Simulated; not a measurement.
Values are calculated unless marked as measured or tabulated.
The hassium ion Hs2+ inside a hard spherical wall (all orbitals vanish at R), configuration held at [Rn] 5f14 6d5 7s1 and not refilled when levels cross. Code: a radial shooting solver on a logarithmic mesh with Libxc functionals. Model: scalar-relativistic Kohn-Sham, PBE, spin-polarised, spherical densities, point nucleus; open shells are filled with parallel spins first (spin-orbit coupling, left out, can overturn this in heavy ions). Eigenvalues in eV for spin up, with the zero of energy where the potential of the charges vanishes at infinity; a dash marks a level that is unbound or too diffuse for the functional's potential to be trusted. A positive occupied level is held by the wall or, in an anion where self-interaction has pushed it up, behind a barrier. The pressure on the wall is -dE/dV.

| R (bohr) | E (hartree) | kinetic (hartree) | e(6p) | e(5f) | e(7s) | e(6d) | e(7p, empty) | e(7d, empty) | pressure (GPa) |
|---|---|---|---|---|---|---|---|---|---|
| free | -42624.0945 | 55472.837 | -67.180 | -62.256 | -25.137 | -24.346 | -14.632 | - | 0 |
| 20 | -42624.0945 | 55472.836 | -67.180 | -62.256 | -25.137 | -24.346 | -14.632 | - | < 0.0001 |
| 15 | -42624.0945 | 55472.836 | -67.180 | -62.256 | -25.137 | -24.346 | -14.632 | - | < 0.0001 |
| 12 | -42624.0945 | 55472.836 | -67.180 | -62.256 | -25.137 | -24.346 | -14.632 | - | < 0.0001 |
| 10 | -42624.0945 | 55472.836 | -67.180 | -62.256 | -25.137 | -24.346 | -14.630 | -6.908 | < 0.0001 |
| 3 | -42622.6886 | 55480.741 | -57.934 | -51.493 | -6.583 | -13.147 | 20.207 | 57.391 | 770 |
| 2.5 | -42619.8487 | 55494.407 | -47.997 | -40.379 | 20.531 | 1.283 | 61.068 | 112.88 | 3700 |
| 2 | -42609.2483 | 55541.358 | -20.325 | -14.054 | 98.102 | 41.471 | 164.95 | 240.72 | 23400 |
| 1.5 | -42558.5166 | 55741.646 | 84.781 | 61.592 | 358.57 | 183.20 | 480.81 | 598.44 | 224000 |

Time and hardware: 9 timed runs behind this took 0.46 to 0.55 s of wall time each (median 0.52 s), on one thread (processor not recorded).
